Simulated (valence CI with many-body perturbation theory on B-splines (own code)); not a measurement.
**Hyperfine factors and g values of Mc³⁴⁺**

Calculated by relativistic CI+MBPT: three valence electrons over a frozen Dirac-Fock core [Xe] 4f14 5d10, a basis of 7 s, 7 p, 7 d, 7 f, 4 g, 2 h functions for each j, with the one-electron correlation potential Σ1, the two-electron term Σ2, the three-electron term Σ3, Breit, model QED; selected CI, second order for the rest, scaled by the run's own slope (own B-spline code, finite nucleus).

The last digits are not significant, and no measured levels were compared; by estimate large intervals hold to a few tenths of a per cent, small ones and those within an open d or f shell to about a per cent. Excitations out of the core, of the other parity, are not computed and may begin above about 173 eV (a cautious bound); beyond it only levels of the ground parity were kept, without lifetimes. The start configuration was taken from a lighter ion of the sequence.

A/g_I is the dipole constant over the nuclear g factor μ/I (μ in nuclear magnetons, uniformly magnetised nucleus), B/Q the quadrupole constant per barn. Both hold the static response of the core; the bare values leave it out. Large factors of s and p1/2 electrons are usually good to 5 to 10 %; those of open d and f shells near neutrality can be off by tens of per cent, and small factors of p3/2, d and f electrons come from cancelling terms and can be off by a factor of two or in sign, in half-filled shells by more. B is blank for J = 1/2, where it vanishes, and for nearly pure S terms. Energies count from the lowest level.

Levels are named by their leading jj configuration (3d3/2^4 stands for four electrons in 3d with j = 3/2), which in mixed levels can hold well under half, so a name can repeat and another be missing. Letters in brackets count levels of one name in rising energy.

```csv
Level,E (cm⁻¹),g,A/g_I (MHz),A/g_I bare,B/Q (MHz/b),B/Q bare
(5f5/2^3) J=9/2,0.0,0.815,7600,7130,932,784
(5f5/2^3) J=3/2,28575,0.804,7580,6970,-483,-424
(5f5/2^3) J=5/2,47841,0.804,7830,7160,664,530
(5f5/2^2 5f7/2) J=11/2 [a],78223,0.979,4770,5450,3120,2150
(5f5/2^2 5f7/2) J=9/2 [a],93937,0.997,4480,5530,-2850,-2220
(5f5/2^2 5f7/2) J=5/2 [a],103930,0.997,4470,5130,-5980,-4530
(5f5/2^2 5f7/2) J=3/2 [a],104600,1.267,-208,2810,-3300,-2690
(5f5/2^2 5f7/2) J=13/2,105090,1.004,4350,5420,10100,7280
(5f5/2^2 5f7/2) J=7/2 [a],106530,0.988,4640,5580,-6760,-5050
(5f5/2^2 5f7/2) J=7/2 [b],118820,1.070,3210,4370,3220,2090
(5f5/2^2 5f7/2) J=15/2,119620,1.021,4030,5350,17400,12400
(5f5/2^2 5f7/2) J=5/2 [b],127090,1.095,2820,4590,6580,5010
(5f5/2^2 5f7/2) J=1/2,127670,0.230,17600,14900,,
(5f5/2^2 5f7/2) J=3/2 [b],127830,1.051,3620,5230,2140,1790
(5f5/2^2 5f7/2) J=11/2 [b],130190,1.039,3710,4930,6990,4660
(5f5/2^2 5f7/2) J=9/2 [b],140400,1.071,3180,4620,7510,5210
(5f5/2 5f7/2^2) J=13/2 [a],169390,1.050,3590,4520,6960,4960
(5f5/2^2 5f7/2) J=7/2 [c],181850,1.223,562,3240,12700,9010
(5f5/2 5f7/2^2) J=9/2 [a],184370,1.074,3170,4670,-4580,-3270
(5f5/2 5f7/2^2) J=15/2,189110,1.079,3060,4450,12600,8880
(5f5/2 5f7/2^2) J=11/2 [a],189910,1.097,2750,4030,1490,725
(5f5/2 5f7/2^2) J=7/2 [a],190160,1.087,2910,4330,-4020,-2950
(5f5/2^2 6s) J=7/2,191330,0.706,-295000,-281000,7980,6230
(5f5/2 5f7/2^2) J=3/2 [a],192850,1.282,-410,1750,-1320,-817
(5f5/2^2 6s) J=9/2,201820,0.982,297000,284000,8380,6570
(5f5/2 5f7/2^2) J=5/2 [a],202590,1.176,1510,3480,-7070,-5270
(5f5/2 5f7/2^2) J=9/2 [b],203180,1.099,2750,3860,4760,3380
(5f5/2 5f7/2^2) J=1/2,209630,0.426,15300,12700,,
(5f5/2^2 6s) J=3/2,209940,0.528,-535000,-511000,-3550,-2720
(5f5/2 5f7/2^2) J=11/2 [b],211050,1.088,2890,4550,2110,1440
(5f5/2 5f7/2^2) J=13/2 [b],214290,1.053,3540,4820,8630,6490
(5f5/2^2 6s) J=5/2,217570,1.060,532000,508000,-5220,-4020
(5f5/2 5f7/2^2) J=3/2 [b],218190,1.004,4290,5170,6110,4290
(5f5/2 5f7/2^2) J=17/2,218580,1.055,3460,4660,23200,16900
(5f5/2 5f7/2^2) J=5/2 [b],223510,0.978,4850,5970,-707,-315
(5f5/2 5f7/2^2) J=7/2 [b],232850,1.151,1890,2590,16300,11900
(5f5/2 5f7/2^2) J=9/2 [c],242400,1.076,3150,4810,3720,2910
(5f5/2 5f7/2^2) J=7/2 [c],251840,1.057,3350,5120,4500,3310
(5f5/2^2 6s) J=1/2,262050,2.210,2640000,2530000,,
(5f7/2^3) J=15/2,267800,1.098,2760,3810,10600,7630
```

Timing: the run behind this needed 96 s of wall time on one thread of Intel Xeon at 2.3 GHz. The host was shared with other jobs.
